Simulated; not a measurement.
All-electron atom: Pu VIII in [Hg] 5f2 6p5 (not the ground configuration). All-electron calculation, scalar-relativistic Kohn-Sham, PBEsol, spin-polarised, spherical densities, finite nucleus; open shells are filled with parallel spins first (spin-orbit coupling, left out, can overturn this in heavy ions); Fermi nuclear charge, rms radius 5.8948 fm. Program: a radial shooting solver on a logarithmic mesh with Libxc functionals.

Unscreened Slater integrals over Kohn-Sham orbitals (eV). They are taken over the spin-up orbitals.

integral,value
"F0(5f,5f)",22.076
"F2(5f,5f)",11.330
"F4(5f,5f)",7.5114
"F6(5f,5f)",5.5544
"F0(5f,6p)",17.859
"F2(5f,6p)",8.1433
"G2(5f,6p)",4.9633
"G4(5f,6p)",3.8194
"F0(5f,6s)",19.816
"G3(5f,6s)",6.1499
"F0(5f,5d)",24.939
"F2(5f,5d)",12.280
"F4(5f,5d)",8.0355
"G1(5f,5d)",14.804
"G3(5f,5d)",9.2176
"G5(5f,5d)",6.6056
"F0(6p,6p)",15.894
"F2(6p,6p)",8.7938
"F0(6p,6s)",16.985
"G1(6p,6s)",10.842
"F0(6p,5d)",19.049
"F2(6p,5d)",6.8523
"G1(6p,5d)",2.0452
"G3(6p,5d)",1.9995
"F0(6s,6s)",18.494
"F0(6s,5d)",21.536
"G2(6s,5d)",3.8062
"F0(5d,5d)",29.475
"F2(5d,5d)",15.657
"F4(5d,5d)",10.696

Derived for the open shells (J is the average intra-shell exchange parameter used in DFT+U). 5f: F4/F2 = 0.663, F6/F2 = 0.490, J = (286 F2 + 195 F4 + 250 F6)/6435 = 0.9470 eV. 6p: J = F2/5 = 1.759 eV.

Timing: the run behind this took 0.33 s on one thread (processor not recorded).
